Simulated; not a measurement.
Valence configurations of Np (all share [Rn]). Method: scalar-relativistic Kohn-Sham, LDA (Slater exchange, Perdew-Wang correlation), spin-polarised, spherical densities, finite nucleus; open shells are filled with parallel spins first (spin-orbit coupling, left out, can overturn this in heavy ions); Fermi nuclear charge, rms radius 5.7436 fm; computed with a radial shooting solver on a logarithmic mesh with Libxc functionals. Energies are relative to 5f4 6d1 7s2; eigenvalues in eV for spin up.

\begin{tabular}{lrrrrrr}
valence & E (eV) & moment (Bohr magnetons) & e(5f) & e(6d) & e(7p) & e(7s) \\ \hline
5f4 6d1 7s2 & 0.000 & 5 & -5.184 & -2.776 & - & -4.694 \\
5f3 6d2 7s2 & 3.573 & 5 & -8.341 & -3.676 & - & -5.149 \\
5f5 7s2 & -1.424 & 5 & -2.269 & - & - & -4.141 \\
5f5 6d2 & 2.593 & 7 & -1.212 & -1.468 & - & - \\
5f5 6d1 7s1 & 0.130 & 7 & -1.621 & -1.680 & - & -4.121 \\
5f4 6d2 7s1 & 1.020 & 7 & -4.217 & -2.396 & - & -4.549 \\
5f7 & 4.942 & 7 & -0.217 & - & - & - \\
5f4 6d1 7s1 7p1 & 2.479 & 7 & -6.495 & -3.972 & -2.132 & -5.772 \\
5f4.5 6d0.5 7s2 & -0.964 & 5 & -3.687 & -2.320 & - & -4.431 \\
5f4 6d1.5 7s1.5 & 0.586 & 6 & -4.700 & -2.596 & - & -4.637 \\
\end{tabular}

NIST lists [Rn] 5f4 6d1 7s2 as the ground configuration; this level of theory puts 5f5 7s2 lower, by 1.424 eV. The energies are those of spherical high-spin densities, not of single terms.

Cost: 10 timed runs behind this took 0.35 to 2.8 s of wall time each (median 0.37 s), on one thread (processor not recorded).
